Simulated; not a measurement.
The gradient vanishes at this geometry of C3H6F2.

```xyz
11

C     -1.2785     0.1577     0.1234
C      0.0043    -0.2494    -0.5552
C      1.2145    -0.0196     0.3169
F      2.3551    -0.4341    -0.3467
F     -1.2770     1.5202     0.3780
H     -1.4062    -0.3534     1.0838
H     -2.1428    -0.0606    -0.5090
H     -0.0620    -1.3125    -0.8089
H      0.1157     0.3047    -1.4913
H      1.3329     1.0389     0.5605
H      1.1441    -0.5920     1.2482
```
Charge 0, spin multiplicity 1.

Is this stationary point a minimum or a saddle point for PBE0-D3(BJ)/def2-TZVP, restricted as run? Give the evidence from the Hessian.

Minimum. Harmonic wavenumbers (cm⁻¹): 95, 135, 255, 362, 528, 786 (the lowest ones). The finite-difference Hessian keeps the D3 coordination weights fixed. Another start of this set ends 17.3 kcal/mol lower at this level (CC(C)(F)F; C2v).
